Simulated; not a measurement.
The numbers below are computed, except where a source is named.
All-electron atom: the chromium ion Cr2+ in [Ar] 3d3.5 4p0.5 (fractional occupations, a model configuration). Code: a radial shooting solver on a logarithmic mesh with Libxc functionals. Model: non-relativistic Kohn-Sham, Tao-Mo meta-GGA, spin-polarised, spherical densities, point nucleus; open shells are filled with parallel spins first; meta-GGA in the generalised Kohn-Sham scheme.

Radial electron density D(r) = 4 pi r^2 rho(r):

| r (bohr) | D(r) (e/bohr) | spin D(r) |
|---|---|---|
| 0.00311 | 0.9767 | -0.0000765 |
| 0.003563 | 1.254 | -0.0000982 |
| 0.004083 | 1.606 | -0.000126 |
| 0.004677 | 2.049 | -0.000160 |
| 0.005359 | 2.603 | -0.000203 |
| 0.006139 | 3.291 | -0.000257 |
| 0.006978 | 4.083 | -0.000318 |
| 0.007994 | 5.105 | -0.000396 |
| 0.009159 | 6.337 | -0.000490 |
| 0.01049 | 7.803 | -0.000601 |
| 0.01202 | 9.521 | -0.000729 |
| 0.01377 | 11.49 | -0.000872 |
| 0.01565 | 13.57 | -0.00102 |
| 0.01793 | 15.98 | -0.00118 |
| 0.02055 | 18.53 | -0.00134 |
| 0.02354 | 21.10 | -0.00148 |
| 0.02697 | 23.56 | -0.00157 |
| 0.0309 | 25.72 | -0.00160 |
| 0.03512 | 27.31 | -0.00154 |
| 0.04024 | 28.34 | -0.00133 |
| 0.0461 | 28.58 | -0.000949 |
| 0.05281 | 27.98 | -0.000336 |
| 0.06051 | 26.66 | 0.000578 |
| 0.06877 | 25.03 | 0.00182 |
| 0.07879 | 23.30 | 0.00377 |
| 0.09026 | 22.09 | 0.00684 |
| 0.1034 | 21.88 | 0.0119 |
| 0.1185 | 22.92 | 0.0207 |
| 0.1357 | 25.09 | 0.0360 |
| 0.1543 | 27.68 | 0.0607 |
| 0.1768 | 30.15 | 0.104 |
| 0.2025 | 31.35 | 0.176 |
| 0.232 | 30.49 | 0.286 |
| 0.2658 | 27.39 | 0.447 |
| 0.3045 | 22.63 | 0.670 |
| 0.3461 | 17.67 | 0.944 |
| 0.3965 | 13.24 | 1.31 |
| 0.4543 | 10.69 | 1.73 |
| 0.5205 | 10.27 | 2.17 |
| 0.5963 | 11.34 | 2.56 |
| 0.6777 | 12.64 | 2.83 |
| 0.7765 | 13.27 | 2.96 |
| 0.8896 | 12.56 | 2.90 |
| 1.019 | 10.61 | 2.65 |
| 1.168 | 8.024 | 2.26 |
| 1.338 | 5.465 | 1.82 |
| 1.52 | 3.499 | 1.41 |
| 1.742 | 2.039 | 1.04 |
| 1.996 | 1.159 | 0.754 |
| 2.286 | 0.6837 | 0.546 |
| 2.62 | 0.4368 | 0.398 |
| 3.001 | 0.2965 | 0.288 |
| 3.411 | 0.2044 | 0.203 |
| 3.908 | 0.1275 | 0.127 |
| 4.477 | 0.06967 | 0.0696 |
| 5.129 | 0.03202 | 0.0320 |
| 5.877 | 0.01195 | 0.0120 |
| 6.733 | 0.003508 | 0.00351 |
| 7.652 | 0.0008618 | 0.000862 |
| 8.767 | 0.0001436 | 0.000144 |

D(r) has 3 maxima, at r = 0.0446, 0.206, 0.776 bohr, and minima at 0.0994, 0.500 bohr, inside which lie 2.14, 10.54 electrons.

Cost: the calculation behind this took 0.17 s of wall time on one thread (processor not recorded).
